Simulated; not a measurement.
Values are calculated unless marked as measured or tabulated.
Tb I, configuration [Kr] 4d10 4f9 5s2 5p5.75 6s2 5d0.25 (fractional occupations, a model configuration). Level of theory: scalar-relativistic Kohn-Sham, PBE, spin-unpolarised, spherical densities, finite nucleus; Fermi nuclear charge, rms radius 5.06 fm (a radial shooting solver on a logarithmic mesh with Libxc functionals).

Normalised radial functions P(r) = r R(r), r in bohr:

r               4p      4f       5d
0.0008972   0.0023  0.0000   0.0000
0.001226    0.0039  0.0000   0.0000
0.001675    0.0066  0.0000   0.0000
0.002288    0.0113  0.0000   0.0000
0.0031      0.0189  0.0000   0.0000
0.004236    0.0320  0.0000   0.0001
0.005787    0.0537  0.0000   0.0002
0.007905    0.0890  0.0000   0.0005
0.01071     0.1424  0.0000   0.0011
0.01464     0.2234  0.0001   0.0026
0.02        0.3339  0.0004   0.0057
0.02732     0.4641  0.0013   0.0122
0.03732     0.5772  0.0038   0.0248
0.05058     0.5973  0.0104   0.0461
0.0691      0.4219  0.0278   0.0793
0.0944     -0.0125  0.0688   0.1188
0.129      -0.5809  0.1550   0.1446
0.1748     -0.8875  0.3067   0.1231
0.2388     -0.5143  0.5396   0.0257
0.3262      0.5028  0.8100  -0.1227
0.4457      1.3979  1.0186  -0.2215
0.604       1.4546  1.0610  -0.1668
0.8251      0.8600  0.9264   0.0470
1.127       0.2956  0.6936   0.3121
1.54        0.0551  0.4532   0.5043
2.087       0.0052  0.2635   0.5633
2.851       0.0002  0.1336   0.5148
3.895       0.0000  0.0607   0.4102
5.322       0.0000  0.0233   0.2744
7.212       0.0000  0.0072   0.1488
9.853       0.0000  0.0015   0.0598
13.46       0.0000  0.0002   0.0161

4p: eigenvalue -281.17 eV, 2 radial nodes at r = 0.0937, 0.283 bohr, <r> = 0.574 bohr, 90 % of the charge inside 0.834 bohr. 4f: eigenvalue -3.820 eV, 0 radial nodes, <r> = 0.903 bohr, 90 % of the charge inside 1.58 bohr. 5d: eigenvalue -1.601 eV, 2 radial nodes at r = 0.253, 0.779 bohr, <r> = 3.26 bohr, 90 % of the charge inside 5.53 bohr.

Time and hardware: the calculation behind this took 0.18 s of wall time on one thread (processor not recorded).
